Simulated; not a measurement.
Gas-phase electronic energies from the program, PBE0-D4/def2-TZVP geometries. CBS: MP2 limit from def2 TZ/QZ plus the TZ coupled-cluster correction, frozen cores. Functionals use def2-TZVPP. For Sc outer-core shells are correlated without core-valence functions, which leaves a few kJ/mol of doubt a bond. Scalar relativity is left out up to krypton. Each species was taken in one conformer, which may not be the lowest.

Consider the formal exchange of groups at a C–O bond: `C[O][Sc]([NH2])[NH2]` + `C=COC` → `C=C(C)OC` + `[NH2][Sc]([NH2])[OH]`.

```
             level  ΔE (kJ/mol)
         revPBE-D4        -67.4
            r2SCAN        -69.4
    MP2/def2-TZVPP        -77.8
SCS-MP2/def2-TZVPP        -71.0
```

(1) What does CCSD(T)/CBS give? (An estimate is asked.)

Largest T1 diagnostic among the species: 0.015.

Answers

(1) The program gave: -72.6 kJ/mol. The listed levels differ from it by 5.2, 3.2, -5.2, 1.6 kJ/mol.

From PBE to PBE0 (25 % exact exchange), in def2-TZVPP and without D4, ΔE moves by −4.2 kJ/mol. Leaving LDA and LC-ωPBE aside and taking each functional with its dispersion term where it has one, the values, not all of them listed here, spread over 12.4 kJ/mol, from PBE-QIDH to BLYP-D4. LDA lies −8.8 kJ/mol from PBE without D4.

CCSD(T)/CBS has its own doubt, a few kJ/mol and more with outer-core shells, so smaller differences from it don't rank the levels.

Wall-clock times of runs on species here (9 to 13 atoms): revPBE-D4/def2-TZVPP single point (4 runs), 1.4 to 2.7 s each; CCSD(T)/def2-TZVPP single point (4 runs), 86 s to 6.8 min each. They ran on 2 to 4 threads of various AMD EPYC and Arm Neoverse processors (where recorded). Some hosts were shared, and the program was a development build.
